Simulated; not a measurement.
One change: `[SH][GaH][CH2][SbH2]` becomes `[CH3][GaH][SH]`.

PBE0-D4/def2-TZVP geometries, multiplicity 1. Each molecule was computed in one conformer, which needn't be the lowest.

Elements past krypton have def2 core potentials. Scalar relativity is left out up to krypton. Spin–orbit coupling is left out; it splits and shifts lone-pair levels of the heavy atoms by tenths of an eV.

```json
{"property": "HOMO–LUMO gap (PBE0/def2-TZVPP) / eV", "`[SH][GaH][CH2][SbH2]`": "6.04"}
{"property": "HOMO energy (PBE/def2-TZVPP) / eV", "`[SH][GaH][CH2][SbH2]`": "-5.99"}
{"property": "size of the dipole moment (B3LYP/def2-TZVPP) / D", "`[SH][GaH][CH2][SbH2]`": "1.56"}
{"property": "HOMO energy (PBE0/def2-TZVPP) / eV", "`[SH][GaH][CH2][SbH2]`": "-7.02"}
{"property": "HOMO energy (ωB97M-V/def2-TZVPP) / eV", "`[SH][GaH][CH2][SbH2]`": "-9.05"}
{"property": "LUMO energy (PBE/def2-TZVPP) / eV", "`[SH][GaH][CH2][SbH2]`": "-1.71"}
```

Q: What does the change do to each property? (Estimate.)

A: the program gave:
```json
{"property": "HOMO–LUMO gap (PBE0/def2-TZVPP) / eV", "`[CH3][GaH][SH]`": "6.46", "shift": "0.42"}
{"property": "HOMO energy (PBE/def2-TZVPP) / eV", "`[CH3][GaH][SH]`": "-6.35", "shift": "-0.36"}
{"property": "size of the dipole moment (B3LYP/def2-TZVPP) / D", "`[CH3][GaH][SH]`": "1.91", "shift": "0.35"}
{"property": "HOMO energy (PBE0/def2-TZVPP) / eV", "`[CH3][GaH][SH]`": "-7.52", "shift": "-0.50"}
{"property": "HOMO energy (ωB97M-V/def2-TZVPP) / eV", "`[CH3][GaH][SH]`": "-9.71", "shift": "-0.66"}
{"property": "LUMO energy (PBE/def2-TZVPP) / eV", "`[CH3][GaH][SH]`": "-1.84", "shift": "-0.13"}
```

With PBE0 the HOMO falls by 0.50 eV and the LUMO falls by 0.08 eV, so the gap widens by about 0.42 eV. PBE moves the HOMO by -0.36 eV and ωB97M-V by -0.66 eV. The zero-point energy changes by -11.7 kJ/mol with -6 modes. Dipoles are sizes alone; their direction can turn.

Positive LUMOs are unbound, so they and the gaps depend on the basis.

B3LYP here is the variant with VWN-RPA as its local correlation; programs differ in this.

Wall-clock times of runs on species here (8 to 10 atoms): PBE0-D4/def2-TZVPP single point (2 runs), 3.9 to 6 s each; B97M-V/def2-TZVPP single point (2 runs), 9 to 16 s each; wB97M-V/def2-TZVPP single point (2 runs), 12 to 21 s each; PBE0-D4/def2-TZVP relaxation (2 runs), 20 s to 2.9 min each; PBE0-D4/def2-TZVP vibrational analysis (2 runs), 2 to 4.4 min each. They ran on 2 to 4 threads of Arm Neoverse V1 (where recorded). Some hosts were shared, and the program was a development build.
